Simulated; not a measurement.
Program: an electronic-structure code. Geometries: PBE0-D4/def2-TZVP. ΔE: electronic, gas phase. CCSD(T)/CBS is the MP2 limit (def2-TZVPP, def2-QZVPP) plus CCSD(T) − MP2 in def2-TZVPP, frozen cores. This one scheme is used for every species. One conformer a species, not always the lowest.

`O[SiH2]CBF` + NH₃ → `NBF` + `C[SiH2]O`  (ligand exchange at a B–C bond)

`O[SiH2]CBF`:

Z-matrix (Å, degrees):
```
Si
C 1 1.886
O 1 1.645 2 110.5
H 1 1.481 2 110.4 3 -117.2
H 1 1.489 2 109.0 3 123.0
B 2 1.538 1 109.2 3 -64.8
H 2 1.093 1 107.6 3 172.6
H 2 1.096 1 104.6 3 55.7
H 3 0.959 1 117.8 2 43.8
F 6 1.336 2 118.8 1 75.6
H 6 1.199 2 125.1 1 -100.1
```

NH₃:

Z-matrix (Å, degrees):
```
N
H 1 1.013
H 1 1.013 2 107.1
H 1 1.013 2 107.1 3 -114.5
```

`NBF`:

```xyz
6

N     0.705   -0.082    0.161
B    -0.630    0.114   -0.169
F    -1.539   -0.783    0.227
H     1.427    0.561   -0.111
H     1.027   -0.875    0.690
H    -0.990    1.066   -0.798
```

`C[SiH2]O`:

Z-matrix (Å, degrees):
```
C
Si 1 1.863
H 1 1.093 2 111.0
H 1 1.094 2 110.2 3 119.8
H 1 1.093 2 111.5 3 -120.7
O 2 1.652 1 112.6 3 57.7
H 2 1.492 1 108.9 3 -179.5
H 2 1.483 1 110.6 3 -59.4
H 6 0.957 2 117.7 1 68.6
```

```
     species  MP2/def2-QZVPP energy (Eh)
`O[SiH2]CBF`                  -530.49256
         NH₃                   -56.47584
       `NBF`                  -181.12659
  `C[SiH2]O`                  -405.88319
```

(1) Work out ΔE.

Largest T1 diagnostic among the species: 0.012.

Answers

(1) ΔE = (-181.12659) + (-405.88319) − (-530.49256) − (-56.47584) = -0.04138 Eh = -26.0 kcal/mol. CCSD(T)/CBS gives -25.7 kcal/mol.

At CCSD(T), def2-SVP lies −3.4 kcal/mol from the extrapolated value and def2-TZVPP −0.3 kcal/mol. Leaving LDA and LC-ωPBE aside and taking each functional with its dispersion term where it has one, the values, not all of them listed here, spread over 2.8 kcal/mol, from CAM-B3LYP-D4 to revPBE-D4. LDA lies −0.7 kcal/mol from PBE without D4. In def2-TZVPP, CCSD(T) changes the Hartree–Fock value by +3.1 kcal/mol (the triples alone add +0.4 kcal/mol) and MP2 changes it by +2.9 kcal/mol.

Wall times of runs on species here (4 to 11 atoms): revPBE-D4/def2-TZVPP single point (4 runs), 0.35 to 3.1 s each on 2 to 4 threads; LC-wPBE/def2-TZVPP single point (3 runs), 0.75 to 3.3 s each on 2 to 4 threads; CCSD(T)/def2-QZVPP single point (3 runs), 10 s to 2.8 min each on 2 threads, plus one NVIDIA H100 GPU for one of the runs; PBE0-D4/def2-TZVP vibrational analysis (4 runs), 7.5 s to 2.1 min each on 2 to 4 threads. They ran on AMD EPYC 7R13 or Intel Xeon Platinum 8488C (where recorded). Some hosts and some GPUs were shared with other jobs. The program was a development build.
